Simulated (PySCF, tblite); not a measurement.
Parent: `[CH3:1][C:2]([CH3:3])([F:4])[C:5](=[O:6])[Cl:7]` with C1–C2–C5–O6 85°, C4H6ClFO.

Computed geometry: GFN2-xTB, gas phase. One conformer each, not checked by frequencies here.

```json
{"coordinate of the parent": "C1–C2", "value": "1.530 Å"}
{"coordinate of the parent": "C2–C3", "value": "1.524 Å"}
{"coordinate of the parent": "C2–F4", "value": "1.383 Å"}
{"coordinate of the parent": "C2–C5", "value": "1.523 Å"}
{"coordinate of the parent": "C5=O6", "value": "1.187 Å"}
{"coordinate of the parent": "C5–Cl7", "value": "1.748 Å"}
{"coordinate of the parent": "C1–C2–C3", "value": "112.8°"}
{"coordinate of the parent": "C1–C2–F4", "value": "108.1°"}
{"coordinate of the parent": "C1–C2–C5", "value": "107.5°"}
{"coordinate of the parent": "C3–C2–F4", "value": "108.6°"}
{"coordinate of the parent": "C3–C2–C5", "value": "110.2°"}
{"coordinate of the parent": "F4–C2–C5", "value": "109.6°"}
{"coordinate of the parent": "C2–C5–O6", "value": "125.2°"}
{"coordinate of the parent": "C2–C5–Cl7", "value": "113.5°"}
{"coordinate of the parent": "O6–C5–Cl7", "value": "121.2°"}
```

Q: How does the shared frame change in `[CH3:1][C@:2]([F:3])([CH2:4][C:5]([F:6])([F:7])[F:8])[C:9](=[O:10])[Cl:11]` with C1–C2–C4–C5 170°, C1–C2–C9–O10 76°, C5H5ClF4O? Atoms pair as C1 = C1, C2 = C2, C3 = C4, F4 = F3, C5 = C9, O6 = O10, Cl7 = Cl11 (parent first).

A: 
```csv
parent,relative,value in the relative,change
C1–C2,C1–C2,1.529 Å,-0.001
C2–C3,C2–C4,1.536 Å,+0.012
C2–F4,C2–F3,1.375 Å,-0.008
C2–C5,C2–C9,1.532 Å,+0.009
C5=O6,C9=O10,1.188 Å,+0.001
C5–Cl7,C9–Cl11,1.730 Å,-0.018
C1–C2–C3,C1–C2–C4,111.6°,-1.2
C1–C2–F4,C1–C2–F3,108.4°,+0.3
C1–C2–C5,C1–C2–C9,107.5°,0.0
C3–C2–F4,C4–C2–F3,109.1°,+0.5
C3–C2–C5,C4–C2–C9,109.8°,-0.4
F4–C2–C5,F3–C2–C9,110.5°,+0.9
C2–C5–O6,C2–C9–O10,123.5°,-1.7
C2–C5–Cl7,C2–C9–Cl11,113.9°,+0.4
O6–C5–Cl7,O10–C9–Cl11,122.5°,+1.3
```

Of the parent's bonds, C5–Cl7 changes most (-0.018 Å). Bonds of the relative outside the shared frame: C4–C5 1.523, C5–F6 1.339, C5–F7 1.342, C5–F8 1.335 Å. Point group C1 → C1.

Q: How does the shared frame change in `[CH3:1][CH2:2][CH2:3][C@@:4]([CH3:5])([F:6])[C:7](=[O:8])[Cl:9]` with C1–C2–C3–C4 179°, C2–C3–C4–C5 -178°, C3–C4–C7–O8 59°, C6H10ClFO? Atoms pair as C1 = C5, C2 = C4, C3 = C3, F4 = F6, C5 = C7, O6 = O8, Cl7 = Cl9 (parent first).

A: 
```json
{"parent": "C1–C2", "relative": "C5–C4", "value in the relative": "1.530 Å", "change": "0.000"}
{"parent": "C2–C3", "relative": "C4–C3", "value in the relative": "1.535 Å", "change": "+0.011"}
{"parent": "C2–F4", "relative": "C4–F6", "value in the relative": "1.381 Å", "change": "-0.002"}
{"parent": "C2–C5", "relative": "C4–C7", "value in the relative": "1.520 Å", "change": "-0.003"}
{"parent": "C5=O6", "relative": "C7=O8", "value in the relative": "1.188 Å", "change": "+0.001"}
{"parent": "C5–Cl7", "relative": "C7–Cl9", "value in the relative": "1.748 Å", "change": "0.000"}
{"parent": "C1–C2–C3", "relative": "C5–C4–C3", "value in the relative": "112.4°", "change": "-0.4"}
{"parent": "C1–C2–F4", "relative": "C5–C4–F6", "value in the relative": "108.1°", "change": "0.0"}
{"parent": "C1–C2–C5", "relative": "C5–C4–C7", "value in the relative": "108.3°", "change": "+0.8"}
{"parent": "C3–C2–F4", "relative": "C3–C4–F6", "value in the relative": "108.7°", "change": "+0.1"}
{"parent": "C3–C2–C5", "relative": "C3–C4–C7", "value in the relative": "109.2°", "change": "-1.0"}
{"parent": "F4–C2–C5", "relative": "F6–C4–C7", "value in the relative": "110.3°", "change": "+0.7"}
{"parent": "C2–C5–O6", "relative": "C4–C7–O8", "value in the relative": "124.5°", "change": "-0.7"}
{"parent": "C2–C5–Cl7", "relative": "C4–C7–Cl9", "value in the relative": "114.5°", "change": "+1.0"}
{"parent": "O6–C5–Cl7", "relative": "O8–C7–Cl9", "value in the relative": "121.0°", "change": "-0.2"}
```

Of the parent's bonds, C2–C3 changes most (+0.011 Å). Bonds of the relative outside the shared frame: C1–C2 1.523, C2–C3 1.529 Å. Point group C1 → C1.

Q: How does the shared frame change in `[CH2:1]=[CH:2][CH2:3][C@:4]([CH3:5])([F:6])[C:7](=[O:8])[Cl:9]` with C1–C2–C3–C4 115°, C2–C3–C4–C5 -178°, C3–C4–C7–O8 -71°, C6H8ClFO? Atoms pair as C1 = C3, C2 = C4, C3 = C5, F4 = F6, C5 = C7, O6 = O8, Cl7 = Cl9 (parent first).

A: 
```
   parent   relative  value in the relative  change
    C1–C2      C3–C4                1.542 Å  +0.012
    C2–C3      C4–C5                1.526 Å  +0.002
    C2–F4      C4–F6                1.380 Å  -0.003
    C2–C5      C4–C7                1.521 Å  -0.002
    C5=O6      C7=O8                1.188 Å  +0.001
   C5–Cl7     C7–Cl9                1.744 Å  -0.004
 C1–C2–C3   C3–C4–C5                 112.5°    -0.3
 C1–C2–F4   C3–C4–F6                 108.5°    +0.4
 C1–C2–C5   C3–C4–C7                 107.6°    +0.1
 C3–C2–F4   C5–C4–F6                 108.4°    -0.2
 C3–C2–C5   C5–C4–C7                 109.5°    -0.7
 F4–C2–C5   F6–C4–C7                 110.3°    +0.7
 C2–C5–O6   C4–C7–O8                 124.4°    -0.8
C2–C5–Cl7  C4–C7–Cl9                 114.4°    +0.9
O6–C5–Cl7  O8–C7–Cl9                 121.2°     0.0
```

Of the parent's bonds, C1–C2 changes most (+0.012 Å). Bonds of the relative outside the shared frame: C1=C2 1.319, C2–C3 1.499 Å. Point group C1 → C1.

Q: How does the shared frame change in `[CH3:1][CH2:2][C@:3]([CH3:4])([F:5])[C:6](=[O:7])[Cl:8]` with C1–C2–C3–C4 -178°, C2–C3–C6–O7 120°, C5H8ClFO? Atoms pair as C1 = C2, C2 = C3, C3 = C4, F4 = F5, C5 = C6, O6 = O7, Cl7 = Cl8 (parent first).

A: 
```csv
parent,relative,value in the relative,change
C1–C2,C2–C3,1.534 Å,+0.004
C2–C3,C3–C4,1.528 Å,+0.004
C2–F4,C3–F5,1.387 Å,+0.004
C2–C5,C3–C6,1.515 Å,-0.008
C5=O6,C6=O7,1.180 Å,-0.007
C5–Cl7,C6–Cl8,1.771 Å,+0.023
C1–C2–C3,C2–C3–C4,112.6°,-0.2
C1–C2–F4,C2–C3–F5,108.1°,0.0
C1–C2–C5,C2–C3–C6,111.8°,+4.3
C3–C2–F4,C4–C3–F5,107.8°,-0.8
C3–C2–C5,C4–C3–C6,110.2°,0.0
F4–C2–C5,F5–C3–C6,106.0°,-3.6
C2–C5–O6,C3–C6–O7,128.3°,+3.1
C2–C5–Cl7,C3–C6–Cl8,111.5°,-2.0
O6–C5–Cl7,O7–C6–Cl8,120.2°,-1.0
```

Of the parent's bonds, C5–Cl7 changes most (+0.023 Å). Bonds of the relative outside the shared frame: C1–C2 1.525 Å. Point group C1 → C1.

Q: How does the shared frame change in `[CH3:1][O:2][CH2:3][C@:4]([CH3:5])([F:6])[C:7](=[O:8])[Cl:9]` with C1–O2–C3–C4 -179°, O2–C3–C4–C5 -166°, C3–C4–C7–O8 -71°, C5H8ClFO2? Atoms pair as C1 = C3, C2 = C4, C3 = C5, F4 = F6, C5 = C7, O6 = O8, Cl7 = Cl9 (parent first).

A: 
```
   parent   relative  value in the relative  change
    C1–C2      C3–C4                1.537 Å  +0.007
    C2–C3      C4–C5                1.526 Å  +0.002
    C2–F4      C4–F6                1.377 Å  -0.006
    C2–C5      C4–C7                1.526 Å  +0.003
    C5=O6      C7=O8                1.188 Å  +0.001
   C5–Cl7     C7–Cl9                1.729 Å  -0.019
 C1–C2–C3   C3–C4–C5                 112.2°    -0.6
 C1–C2–F4   C3–C4–F6                 108.5°    +0.4
 C1–C2–C5   C3–C4–C7                 106.9°    -0.6
 C3–C2–F4   C5–C4–F6                 108.5°    -0.1
 C3–C2–C5   C5–C4–C7                 110.2°     0.0
 F4–C2–C5   F6–C4–C7                 110.5°    +0.9
 C2–C5–O6   C4–C7–O8                 123.7°    -1.5
C2–C5–Cl7  C4–C7–Cl9                 114.3°    +0.8
O6–C5–Cl7  O8–C7–Cl9                 122.0°    +0.8
```

Of the parent's bonds, C5–Cl7 changes most (-0.019 Å). Bonds of the relative outside the shared frame: C1–O2 1.407, O2–C3 1.403 Å. Point group C1 → C1.
